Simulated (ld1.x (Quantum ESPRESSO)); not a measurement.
# Building the PAW potential for Pb (Z = 82) (LDA (PZ), scalar-relativistic).

| Quantity | Value |
| --- | --- |
| Element | Pb (Z = 82) |
| Generator | ld1.x (Quantum ESPRESSO) 7.5 |
| Type | PAW |
| Functional | LDA (PZ) |
| Relativity | scalar-relativistic |
| Frozen core | [Kr] 4d10 4f14 5s2 |
| Valence charge | 20 |
| Reference configuration | 5p6 5d10 6s2 6p2 |
| Partial waves | 6s (bound): rcut 1.35, rcutus 1.75 bohr; 6s channel at -0.5 Ry: rcut 1.35, rcutus 1.75 bohr; 5p (bound): rcut 1.25, rcutus 1.30 bohr; 6p (bound): rcut 1.25, rcutus 1.30 bohr; 5d (bound): rcut 2.15, rcutus 2.35 bohr; 5d channel at -1.15 Ry: rcut 2.15, rcutus 2.35 bohr |
| Local potential | all-electron potential smoothed inside 2.15 bohr (lloc = -1) |
| Core correction | Bessel-smoothed model core, default radius (core density twice the valence density) |
| Augmentation charge | BESSEL, radius 1.15 bohr |

Task: Is a potential produced?

Result: No. ld1.x (Quantum ESPRESSO) 7.5 stopped with "new_paw_hamiltonian: negative rho": the pseudo-density turned negative during the self-consistent test, most likely because a state had been found with a wrong node count and its wave set to zero before. Before that it printed "Warning: n=1, l=0 expected 0 nodes, found 1".

Cost: the run behind this lasted 1.2 s of wall time on one thread (processor not recorded).
